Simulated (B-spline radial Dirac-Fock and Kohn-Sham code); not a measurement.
# Form factor and incoherent scattering function of Mt⁹³⁺

System: Mt⁹³⁺, [Ne] 3s2 3p4 (predicted ground configuration).

These are calculated numbers from a B-spline atomic structure program; the model is configuration-average Dirac-Fock orbitals. f₀ is the Fourier transform of the spherical electron density, S the Waller-Hartree incoherent function, and s = sin θ/λ. The electron scattering factor follows from the Mott-Bethe formula f_e = 0.023934 Å⁻¹·(Z − f₀)/s².

| s (Å⁻¹) | f₀ | S | f_e (Å) |
| --- | --- | --- | --- |
| 0 | 16.000 | 0.000 | – |
| 0.05 | 15.998 | 0.002 | 890.363 |
| 0.1 | 15.993 | 0.009 | 222.604 |
| 0.15 | 15.983 | 0.021 | 98.945 |
| 0.2 | 15.970 | 0.037 | 55.664 |
| 0.25 | 15.953 | 0.057 | 35.632 |
| 0.3 | 15.933 | 0.082 | 24.750 |
| 0.35 | 15.909 | 0.112 | 18.188 |
| 0.4 | 15.881 | 0.145 | 13.929 |
| 0.45 | 15.850 | 0.183 | 11.010 |
| 0.5 | 15.815 | 0.226 | 8.921 |
| 0.6 | 15.735 | 0.323 | 6.201 |
| 0.7 | 15.641 | 0.435 | 4.560 |
| 0.8 | 15.534 | 0.563 | 3.495 |
| 0.9 | 15.414 | 0.704 | 2.765 |
| 1 | 15.282 | 0.858 | 2.243 |
| 1.1 | 15.139 | 1.024 | 1.857 |
| 1.2 | 14.985 | 1.200 | 1.563 |
| 1.4 | 14.647 | 1.580 | 1.152 |
| 1.6 | 14.274 | 1.987 | 0.886 |
| 1.8 | 13.873 | 2.414 | 0.703 |
| 2 | 13.451 | 2.850 | 0.572 |
| 2.5 | 12.338 | 3.941 | 0.370 |
| 3 | 11.218 | 4.967 | 0.260 |
| 3.5 | 10.162 | 5.890 | 0.193 |
| 4 | 9.214 | 6.700 | 0.149 |
| 5 | 7.706 | 8.017 | 0.097 |
| 6 | 6.653 | 9.034 | 0.068 |

f₀ starts at the number of electrons, 16, and has fallen to half at s ≈ 4.80 Å⁻¹. The sum of ⟨r²⟩ over the electrons is 0.1014 bohr². For an ion f_e diverges as s goes to zero, because of the net charge.
